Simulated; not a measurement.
# Relaxing a trial structure of C2H7CuSn

The starting geometry of this gas-phase singlet was optimised with GFN2-xTB.

```tsv
atom	x (Å)	y (Å)	z (Å)
C	1.5191	-0.5204	0.0379
C	0.0084	-0.4071	-0.1930
Cu	-0.3655	1.4721	-0.7439
Sn	-1.1557	0.0174	-2.6638
H	1.8772	0.2974	0.6605
H	2.0526	-0.4881	-0.9105
H	1.7668	-1.4588	0.5371
H	-0.5220	-0.4830	0.7701
H	-0.2887	-1.3388	-0.7300
H	0.5217	-0.0719	-3.3236
H	-0.6346	2.8505	-1.1728
```

Predict what becomes of its bonds when it is optimised with B3LYP-D3(BJ)/def2-SVP.

A new bond forms, giving a structure with H11 bridging Cu3 and Sn4, given below by its coordinates. Distances that change by over a tenth: Cu3–H11 (1.47 → 1.67 Å). Contacts that close: Sn4–H11 (3.24 → 2.01 Å).

The energy falls by 0.38 eV over 27 steps:

| step | E − E(last) (eV) |
| --- | --- |
| 1 | 0.381 |
| 4 | 0.219 |
| 7 | 0.179 |
| 10 | 0.067 |
| 13 | 0.008 |
| 15 | 0.003 |
| 18 | 0.001 |
| 21 | 0.000 |
| 24 | 0.000 |
| 27 | 0.000 |

Final geometry (Å):

```xyz
11

C     1.5824   -0.7004    0.1156
C     0.0672   -0.5128    0.1342
Cu   -0.5302    1.0996   -0.7610
Sn   -1.0741    0.6702   -3.1514
H     2.1201    0.1964    0.4654
H     1.9549   -0.9218   -0.8971
H     1.8994   -1.5369    0.7681
H    -0.3084   -0.3111    1.1577
H    -0.4589   -1.4119   -0.2209
H     0.6414    1.0884   -3.4787
H    -1.1145    2.2099   -1.8638
```

Frequencies at the end are all real (lowest 27 cm⁻¹). Atoms past krypton carry core potentials, without spin–orbit terms. Run with an electronic-structure code, 86 s on 2 threads of Arm Neoverse V2 (shared host).
